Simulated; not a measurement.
`O[BH][SnH2][F]` + `BCOC#N` → `N#COBO` + `B[CH2][SnH2][F]`  (redistribution)

Isolated molecules relaxed with PBE0-D4/def2-TZVP; ΔE leaves out vibrations. CCSD(T)/CBS is the MP2 limit (def2-TZVPP, def2-QZVPP) plus CCSD(T) − MP2 in def2-TZVPP, frozen cores. Functionals use def2-TZVPP. B3LYP here is the variant with VWN-RPA as its local correlation; programs differ in this. Elements past krypton have def2 core potentials. For Sn outer-core shells are correlated without core-valence functions, which leaves a few kJ/mol of doubt a bond. One conformer a species, not always the lowest.

`O[BH][SnH2][F]`:

```xyz
8

O    -0.607   -1.274   -1.242
B    -0.951   -0.031   -0.902
Sn    0.400    0.722    0.757
F     1.330   -1.021    0.697
H     0.145   -1.608   -0.719
H    -1.857    0.514   -1.457
H     1.651    1.852    0.487
H    -0.113    0.846    2.380
```

`BCOC#N`:

```xyz
9

B    -1.194   -0.059    1.096
C     0.065   -0.254    0.218
O     0.141    0.699   -0.877
C     1.169    0.576   -1.632
N     2.085    0.488   -2.329
H    -1.327   -0.806    2.017
H    -1.995    0.792    0.869
H     0.972   -0.163    0.832
H     0.085   -1.272   -0.195
```

`N#COBO`:

```xyz
7

N    -0.761   -0.400   -2.717
C    -0.579   -0.547   -1.589
O    -0.400   -0.764   -0.337
B     0.189    0.192    0.494
O     0.303   -0.189    1.770
H     0.540    1.238    0.043
H     0.708    0.470    2.337
```

`B[CH2][SnH2][F]`:

Z-matrix (Å, degrees):
```
Sn
C 1 2.177
B 1 2.821 2 32.2
F 1 1.925 2 102.5 3 -106.2
H 1 1.703 2 110.6 3 142.1
H 1 1.701 2 117.9 3 8.2
H 2 1.092 1 100.4 3 121.2
H 2 1.090 1 104.1 3 -122.6
H 3 1.198 1 105.2 2 -117.2
H 3 1.199 1 108.8 2 114.4
```

**Question.** Is it downhill or uphill in electronic energy at CCSD(T)/CBS, and by how much? (Estimate.)

**Answer.** The program gave: Downhill: ΔE = -53.4 kcal/mol.

**Question.** What do these levels give: PBE-D4, r2SCAN-D4, ωB97M-V, B2PLYP, r2SCAN, B3LYP, MP2/def2-TZVPP, HF/def2-QZVPP, MP2/def2-QZVPP, SCS-MP2/def2-QZVPP, HF/CBS(def2), MP2/CBS(def2)? (Estimate.)

**Answer.** The calculation gave: PBE-D4 -48.6, r2SCAN-D4 -51.5, ωB97M-V -51.5, B2PLYP -52.0, r2SCAN -51.4, B3LYP -50.0, MP2/def2-TZVPP -55.7, HF/def2-QZVPP -54.2, MP2/def2-QZVPP -56.0, SCS-MP2/def2-QZVPP -54.5, HF/CBS(def2) -54.2, MP2/CBS(def2) -56.0 kcal/mol.

Largest T1 diagnostic among the species: 0.015.

From PBE to PBE0 (25 % exact exchange), in def2-TZVPP and without D4, ΔE moves by −2.3 kcal/mol.

Wall-clock times of runs on species here (7 to 10 atoms): PBE-D4/def2-TZVPP single point (4 runs), 1.2 to 2.5 s each on 2 to 4 threads; r2SCAN-D4/def2-TZVPP single point (4 runs), 2.4 to 4.7 s each on 2 to 4 threads; B97M-V/def2-TZVPP single point (3 runs), 7 to 9 s each on 2 threads; MP2/def2-QZVPP single point (4 runs), 9.5 to 20 s each on 2 to 4 threads; PBE0-D4/def2-TZVP relaxation (4 runs), 22 to 36 s each on 2 to 4 threads; PBE0-D4/def2-TZVP vibrational analysis (3 runs), 87 s to 1.9 min each on 2 threads. They ran on various AMD EPYC, Arm Neoverse and Intel Xeon processors. The hosts were shared, and the program was a development build.
